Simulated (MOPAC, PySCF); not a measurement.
[Zn(NH2)(OCH3)], neutral singlet in the gas phase. 

Cartesian coordinates (Å):
```xyz
9

Zn    -0.0213     0.2031    -0.2925
N      1.7913     0.4128    -0.4175
H      2.2895     0.1681     0.4477
H      2.0740     1.3773    -0.6330
O     -1.7407    -0.2360    -0.4480
C     -2.7848     0.2879     0.3353
H     -2.6781     0.0665     1.4218
H     -3.7411    -0.1683     0.0069
H     -2.9031     1.3911     0.2365
```
Charge 0, spin multiplicity 1.

All levels are single points at this geometry (TPSS-D3(BJ)/def2-SVP); Pople sets use spherical d functions. Orbital energies aren't observables, and empty levels follow the basis.

```tsv
level	HOMO (eV)	LUMO (eV)	gap (eV)	dipole (D)	vertical IE, Delta-SCF (eV)
B3LYP-D3(BJ)/def2-TZVP in PySCF	-6.96	-1.10	5.86	2.38	–
PBE-D3(BJ)/def2-TZVP in PySCF	-5.79	-1.61	4.18	2.24	–
TPSSh-D3(BJ)/def2-TZVP in PySCF	-6.40	-1.09	5.30	2.31	–
B3LYP/3-21G in PySCF	-6.16	-0.75	5.41	2.80	–
B3LYP/6-311+G** (LANL2DZ on Zn) in PySCF	-6.85	-1.38	5.47	2.70	–
B3LYP/6-31G* (LANL2DZ on Zn) in PySCF	-6.44	-0.86	5.58	2.58	8.76
B3LYP/LANL2DZ in PySCF	-6.47	-1.08	5.38	3.29	–
PBE/6-31G* (LANL2DZ on Zn) in PySCF	-5.28	-1.40	3.88	2.44	–
SVWN5/6-31G* (LANL2DZ on Zn) in PySCF	-5.42	-1.64	3.79	2.54	–
HF/STO-3G in PySCF	-4.60	6.45	11.06	1.36	–
AM1 in MOPAC	-9.88	0.60	10.48	2.87	–
PM3 in MOPAC	-9.77	0.07	9.84	2.45	–
PM7 in MOPAC	-9.20	1.24	10.44	3.98	–
```
